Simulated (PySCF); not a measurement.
These compounds are isomers of formula C7H13N2P.

A. SMILES CN(c1pcn(CC)c1)C
B. `CC(C)(C)Cn1cpcn1`
C. `Cc1nn(C(C)(C)C)cp1`

Spectrum 1. 1H NMR (300 MHz, computed): δ 8.79 (m, 1H), 8.55 (m, 1H), 4.18 (s, 2H), 0.98 (s, 9H). 13C{1H} NMR (computed): δ 167.4 (CH), 165.2 (CH), 68.6 (CH2), 36.1 (C), 29.4 (CH3).

Spectrum 2. 1H NMR (300 MHz, computed): δ 8.84 (m, 1H), 2.82 (m, 3H), 1.61 (s, 9H). 13C{1H} NMR (computed): δ 178.3 (C), 162.5 (CH), 58.9 (C), 32.9 (CH3), 20.9 (CH3).

Spectrum 3. 1H NMR (300 MHz, computed): δ 7.56 (m, 1H), 6.55 (m, 1H), 3.95 (q, 2H), 2.84 (s, 6H), 1.44 (t, 3H). 13C{1H} NMR (computed): δ 172.3 (C), 151.5 (CH), 112.1 (CH), 51.3 (CH2), 44.1 (CH3), 21.4 (CH3).

Theoretical values (PySCF 2.14): shielding tensors at PBE0/pcSseg-1 (GIAO), geometry: GFN2-xTB. No solvent, a single conformation, fast rotation and ring inversion assumed for equivalent nuclei, relativity neglected.

Referencing at the same level of theory: 1H (σref 31.72) and 13C (σref 186.93) vs TMS. Splittings of carbon signals by F and P are missing where no couplings were computed. Where no couplings were computed, multiplicities follow the n + 1 count of equivalent neighbours, and m marks all less simple cases (inequivalent or close neighbours, rings, F or P nearby). Shifts are as computed. Against solution values, carbons near 30 ppm lie about +3 ppm off and those near 130 ppm about +5 ppm. Of 1211 compounds with measured shifts, 218 miss one by over three times the rms of a fit or turn the order of signals round; such compounds aren't used in these exercises.

Problem. Match each spectrum to its structure.

Solution. 1–B, 2–C, 3–A.

- Spectrum 1 (B): 5 13C signals; δC 167.4 is an aromatic CH next to a ring nitrogen; δC 165.2 is an aromatic CH next to a ring nitrogen.
- Spectrum 2 (C): 5 13C signals; δC 162.5 is an aromatic CH next to a ring nitrogen; δC 58.9 is a fully substituted sp3 carbon bonded to N.
- Spectrum 3 (A): 6 13C signals; δC 172.3 is an aromatic carbon bearing nitrogen; δC 151.5 is an aromatic CH next to a ring nitrogen.

Timing: 3 timed runs behind this (PBE0/pcSseg-1 NMR shielding; inputs of 23 atoms) took 46 to 61 s of wall time each, on one thread of Arm Neoverse V1 or Arm Neoverse V2. The hosts were shared with other jobs, which can slow a run.
